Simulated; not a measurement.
Program: an electronic-structure code. Geometries: PBE0-D4/def2-TZVP. ΔE: electronic, gas phase. CCSD(T)/CBS adds triple-zeta CCSD(T) − MP2 to the extrapolated MP2 energy (def2 sets, frozen cores). Functionals use def2-TZVPP. B3LYP here is the variant with VWN-RPA as its local correlation; programs differ in this. For Ge outer-core shells are correlated without core-valence functions, which leaves a few kJ/mol of doubt a bond. Scalar relativity is left out up to krypton. One conformer a species, not always the lowest.

Consider the redistribution: `[AlH2][CH](S)[GeH3]` + `[CH3][Al]([OH])[SH]` → `[CH3][Al]([OH])[AlH2]` + `S[CH](S)[GeH3]`.

`[AlH2][CH](S)[GeH3]`:

Cartesian coordinates in Å:
```
Al 0.802 1.584 -0.788
C -0.553 0.396 -0.020
S -0.985 0.915 1.650
Ge 0.163 -1.438 -0.008
H 1.044 1.485 -2.352
H 1.634 2.559 0.140
H -1.429 0.403 -0.679
H -1.729 -0.143 2.029
H 0.289 -1.992 -1.441
H 1.552 -1.442 0.658
H -0.788 -2.328 0.811
```

`[CH3][Al]([OH])[SH]`:

Z-matrix (Å, degrees):
```
C
Al 1 1.937
H 1 1.094 2 111.2
H 1 1.094 2 111.3 3 119.2
H 1 1.092 2 111.0 3 -120.4
O 2 1.694 1 119.7 3 119.7
S 2 2.192 1 123.0 3 -60.2
H 6 0.955 2 124.5 1 -180.0
H 7 1.344 2 92.9 1 -0.0
```

`[CH3][Al]([OH])[AlH2]`:

Cartesian coordinates in Å:
```
C 0.806 1.689 0.280
Al 0.347 -0.206 0.238
O 1.455 -1.226 1.046
Al -1.753 -1.219 -0.919
H 1.741 1.863 0.820
H 0.918 2.094 -0.731
H 0.020 2.278 0.765
H 1.358 -2.174 1.104
H -1.734 -1.737 -2.431
H -3.158 -1.362 -0.172
```

`S[CH](S)[GeH3]`:

```xyz
10

S    -1.508    1.260   -0.691
C    -0.535    0.089    0.262
S     0.134    0.930    1.728
Ge    0.922   -0.590   -0.890
H    -2.460    1.487    0.233
H    -1.167   -0.744    0.568
H     0.745   -0.141    2.270
H     1.714    0.607   -1.427
H     0.340   -1.422   -2.046
H     1.815   -1.475   -0.007
```

Task: Is it downhill or uphill in electronic energy at CCSD(T)/CBS, and by how much? (Best estimate.)

Result: Computed: Uphill: ΔE = +187.6 kJ/mol.

Task: What do these levels give: B3LYP-D4, ωB97X-V, ωB97M-V, r2SCAN, HF/def2-TZVPP, MP2/def2-TZVPP, CCSD/def2-TZVPP, CCSD(T)/def2-TZVPP, SCS-MP2/def2-QZVPP, HF/CBS(def2), MP2/CBS(def2), CCSD/CBS(def2)? (An estimate is asked.)

Result: the program gave: B3LYP-D4 184.9, ωB97X-V 184.0, ωB97M-V 197.0, r2SCAN 193.0, HF/def2-TZVPP 191.8, MP2/def2-TZVPP 197.3, CCSD/def2-TZVPP 187.1, CCSD(T)/def2-TZVPP 186.2, SCS-MP2/def2-QZVPP 191.8, HF/CBS(def2) 191.7, MP2/CBS(def2) 198.7, CCSD/CBS(def2) 188.4 kJ/mol.

Largest T1 diagnostic among the species: 0.012.

From PBE to PBE0 (25 % exact exchange), in def2-TZVPP and without D4, ΔE moves by +8.1 kJ/mol.

Wall times of runs on species here (9 to 11 atoms): PBE0-D4/def2-TZVPP single point (4 runs), 3.9 to 5.5 s each; wB97X-V/def2-TZVPP single point (4 runs), 10 to 12 s each; B97M-V/def2-TZVPP single point (3 runs), 11 to 13 s each; MP2/def2-QZVPP single point (4 runs), 26 to 29 s each; PBE0-D4/def2-TZVP relaxation (4 runs), 32 s to 3.6 min each; PBE0-D4/def2-TZVP vibrational analysis (3 runs), 2.6 to 2.7 min each. They ran on 2 to 4 threads of Arm Neoverse V1 (where recorded). Some hosts were shared with other jobs. The program was a development build.
